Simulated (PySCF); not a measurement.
C4H8Se.
SMILES with atom numbers: `[CH3:1][Se:2][CH:3]1[CH2:4][CH2:5]1` (hydrogens: H6, H7, H8 on C1; H9 on C3; H10, H11 on C4; H12, H13 on C5)

Torsions of this conformer, `[CH3:1][Se:2][CH:3]1[CH2:4][CH2:5]1`: C1–Se2–C3–C4 146°.

The closed-shell ground state was solved at several levels (PySCF, density fitting, gas phase). Isolated species at its GFN2-xTB geometry (one conformer only). Relativistic effects, spin–orbit coupling among them, are left out although an element past zinc is present.

```json
{"level": "CAM-B3LYP/def2-SVPD", "basis functions": "185", "HOMO (eV)": "-7.34", "LUMO (eV)": "0.89", "gap (eV)": "8.23", "dipole (D)": "1.61"}
{"level": "PBE0/def2-SVPD", "basis functions": "185", "HOMO (eV)": "-6.03", "LUMO (eV)": "0.12", "gap (eV)": "6.15", "dipole (D)": "1.64"}
{"level": "B3LYP/pcJ-1 (pcSseg-1 on Se)", "basis functions": "229", "HOMO (eV)": "-5.74", "LUMO (eV)": "0.31", "gap (eV)": "6.05", "dipole (D)": "1.46"}
```

Q: Estimate the row for PBE0/pcSseg-1, a basis of 149 functions; the other rows only guide the guess.

A: HOMO -6.01 eV, LUMO 0.51 eV, gap 6.52 eV, dipole 1.56 D.

Q: Over all these levels, which gives the widest orbital gap and which the narrowest?

A: CAM-B3LYP/def2-SVPD (range-separated hybrid) has the widest, 8.23 eV, and B3LYP/pcJ-1 (pcSseg-1 on Se) (global hybrid, 20 % exact exchange) the narrowest, 6.05 eV. Functional and basis both differ between the two, so the spread mixes both effects.

Q: How far do the dipole and the HOMO energy spread over the levels?

A: The dipole runs from 1.46 to 1.64 D (mean 1.57 D) and the HOMO from -7.34 to -5.74 eV.

Timing: 4 timed runs behind this (inputs of 13 atoms) took 15 to 60 s of wall time each, on one thread of various AMD EPYC and Arm Neoverse processors. For example: PBE0/pcSseg-1 NMR shielding, 15 s; TDDFT PBE0/def2-SVPD, 20 s; TDDFT CAM-B3LYP/def2-SVPD, 21 s. This isn't a like-for-like benchmark. The hosts were shared with other jobs.
